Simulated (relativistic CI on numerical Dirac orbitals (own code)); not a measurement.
Calculated at this level of theory: Dirac-Coulomb-Breit CI, orbitals from a KLI potential per configuration, QED by a radiative potential, unscaled Slater integrals (own radial code, finite nucleus).

CI space (outside the closed core [Ar] 3d10): 4s2.4p6.4d5, 4s2.4p6.4d4.4f, 4s2.4p5.4d6, 4s2.4p5.4d5.4f, 4s.4p6.4d6, 4s.4p6.4d5.4f, 4s2.4p6.4d3.4f.5s, 4s2.4p6.4d4.5s, 4s2.4p6.4d4.5p, 4s2.4p6.4d4.5d, 4s2.4p5.4d5.5s, 4s2.4p6.4d4.5f, 4s2.4p6.4d3.5s.5p, 4s2.4p6.4d4.5g, 4s.4p6.4d4.4f.5s, 4p6.4d6.4f, 4s2.4p6.4d4.6s, 4p6.4d7, 4p5.4d8, 4p5.4d7.4f, 4s2.4p6.4d3.5s2, 4s2.4p6.4d2.4f.5s2, 4s2.4p5.4d3.4f.5s2, 4s.4p6.4d3.4f.5s2. Double excitations out of closed p, d and f shells are left out; levels of such configurations are missing from the list, as are those of other unlisted configurations, and high levels can miss mixing partners. These lack a partner that the ground configuration has and come out too high: 4s2.4p5.4d5.5s.

At this charge energies of transitions that change n are usually good to better than 1 %, and those within a shell (Δn = 0) to a few per cent.

Outline of the computed level scheme of Cn LXXII. Lowest level of each configuration: 4s2.4p6.4d5 2D_5/2 at 0.000 eV; 4s2.4p6.4d4.4f 4G°_5/2 at 367.603 eV; 4s2.4p5.4d6 4G°_11/2 at 473.446 eV.

Some strong electric-dipole decays among the lowest 45 levels: 4s2.4p5.4d6 2D°_5/2 → 4s2.4p6.4d5 2D_5/2 (7.4e+11 s⁻¹); 4s2.4p5.4d6 4D°_7/2 → 4s2.4p6.4d5 2D_5/2 (3.7e+11 s⁻¹); 4s2.4p6.4d4.4f 2F°_7/2 → 4s2.4p6.4d5 2D_5/2 (3.5e+11 s⁻¹); 4s2.4p5.4d6 4D°_7/2 → 4s2.4p6.4d5 2D_5/2 (3.0e+11 s⁻¹); 4s2.4p5.4d6 2D°_5/2 → 4s2.4p6.4d5 4G_7/2 (3.1e+10 s⁻¹); 4s2.4p5.4d6 4D°_7/2 → 4s2.4p6.4d5 2G_9/2 (2.8e+10 s⁻¹); 4s2.4p5.4d6 4G°_11/2 → 4s2.4p6.4d5 2H_11/2 (2.6e+10 s⁻¹); 4s2.4p6.4d4.4f 4G°_5/2 → 4s2.4p6.4d5 2D_5/2 (1.8e+10 s⁻¹).

LS names give the leading component of a level, which can be under half, so a name can repeat, a term be missing and a line seem to break the LS rules.

Cost: the calculation behind this took 16 s of wall time on one thread of Intel Xeon 6975P-C (Granite Rapids). The host was shared, so the time is rough.
